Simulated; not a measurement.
System: H₂F₂, charge 0, multiplicity 1. 
Coordinates optimised at B3LYP-D3(BJ)/def2-TZVP:
```xyz
4

F      0.0522    -0.1126    -1.4136
H     -0.0002    -0.2197    -0.4895
F     -0.0549     0.0342     1.2965
H      0.0239     0.9251     1.5435
```
Charge 0, spin multiplicity 1.

Basis-set convergence of Hartree-Fock and CCSD(T) correlation energies (hartree) with the program. Correlated levels leave the core frozen unless marked. Spin-orbit coupling is left out. Non-relativistic.

```tsv
basis	functions	E(HF)	E(corr, CCSD(T))
cc-pVDZ	38	-200.04722	-0.41994
cc-pVTZ	88	-200.12175	-0.56343
cc-pVQZ	170	-200.14034	-0.61363
```

Extrapolating the two largest sets (X = 3 and 4) as X^-3: E(corr) = (64·(-0.61363) - 27·(-0.56343))/37 = -0.6503 Eh, an estimate of the basis-set limit. The largest set recovers 94.4 % of it, the smallest 64.6 %.
